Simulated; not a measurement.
Species: C$_{4}$H$_{5}$GeS (charge 0, doublet). It need not be the lowest isomer of its formula. 
Structure (B3LYP-D3(BJ)/def2-TZVP minimum search):
```xyz
11

Ge    -1.7183     0.0693    -0.0673
C      0.2228     0.2074    -0.0224
C      0.9650     1.3583    -0.1635
C      2.3399     1.0709    -0.0762
C      2.7039    -0.2087     0.1203
S      1.2530    -1.1629     0.2094
H     -2.2469    -0.4948     1.2616
H     -2.2580     1.4899    -0.2900
H     -2.1642    -0.8516    -1.2148
H      0.5399     2.3384    -0.3189
H      3.6764    -0.6601     0.2178
```
Charge 0, spin multiplicity 2.

Property: atomisation energy (electronic, to ground-state atoms), in kJ/mol. Valence correlation only, unless marked. Open shells are spin-unrestricted. No spin-orbit coupling. The frozen core is the preceding noble-gas configuration, with the filled d and f shells of earlier blocks. No relativistic terms. The coupled-cluster limit lacks core correlation, which all-electron functionals hold. Basis-set limits of correlation are two-point, X^-3; Hartree-Fock from the larger set.

| level | program | atomisation energy (kJ/mol) |
|---|---|---|
| revPBE/def2-TZVPD | unnamed code | 4232.5 |
| r2SCAN/def2-TZVPD | unnamed code | 4333.6 |
| BHLYP/def2-TZVPD | unnamed code | 4086.5 |
| r2SCANh/def2-TZVPD | unnamed code | 4299.8 |
| HSE06-D3(BJ)/def2-TZVPD | unnamed code + dftd3 | 4351.4 |
| HSE06/def2-TZVPD | unnamed code | 4328.2 |
| CAM-B3LYP-D4/def2-TZVPD | unnamed code + dftd4 | 4275.6 |

Q: What does CCSD(T)/CBS(def2-TZVPP,def2-QZVPP) give?

A: 4261.1 kJ/mol, so CAM-B3LYP-D4/def2-TZVPD differs from it by 14.5 kJ/mol.
